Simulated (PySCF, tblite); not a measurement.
Isomers of C8H6N2S. Calculated harmonic vibrations of the isolated species, GFN2-xTB (tblite), most abundant isotopes, no scaling. Errors from tens to a few hundred cm⁻¹ against measured bands are possible. One conformer each.

Electronic energies: PBE0/pcSseg-1 single points on the GFN2-xTB geometries (PySCF, gas phase).

| SMILES | electronic energy, lowest = 0 (kJ/mol) |
| --- | --- |
| c1ccc(-c2csnn2)cc1 | 31.0 |
| c1ccc(-c2cnns2)cc1 | 38.6 |
| c1ccc(-c2nncs2)cc1 | 0.0 |

Q: How do GFN2-xTB zero-point energies change the relative energies?

A: 
| SMILES | ZPE (kJ/mol) | of it from modes above 1550 cm⁻¹ | electronic (kJ/mol) | with ZPE, lowest = 0 (kJ/mol) | lowest mode (cm⁻¹) | rings |
| --- | --- | --- | --- | --- | --- | --- |
| c1ccc(-c2nncs2)cc1 | 316.0 | 130.4 | 0.0 | 0.0 | 39 | 2 |
| c1ccc(-c2csnn2)cc1 | 315.5 | 130.5 | 31.0 | 30.5 | 22 | 2 |
| c1ccc(-c2cnns2)cc1 | 315.7 | 130.2 | 38.6 | 38.3 | 2i | 2 |

The zero-point energies span 0.5 kJ/mol, from `c1ccc(-c2csnn2)cc1` to `c1ccc(-c2nncs2)cc1`. Slightly imaginary modes are left out of the zero-point energy: `c1ccc(-c2cnns2)cc1` 2.4i cm⁻¹. The order is unchanged.

Q: And how do the electronic energies of GFN2-xTB itself compare?

A: `c1ccc(-c2nncs2)cc1` 0.0; `c1ccc(-c2csnn2)cc1` 29.2; `c1ccc(-c2cnns2)cc1` 25.3 kJ/mol, lowest = 0. Against the energies above, taken from the same isomer `c1ccc(-c2nncs2)cc1`, the largest difference is 13.3 kJ/mol.

Wall times with 17 atoms in the input: PBE0/pcSseg-1 NMR shielding in PySCF (3 runs), 45 to 52 s each. They ran on one thread of Arm Neoverse V1 or Arm Neoverse V2. The hosts were shared with other jobs.
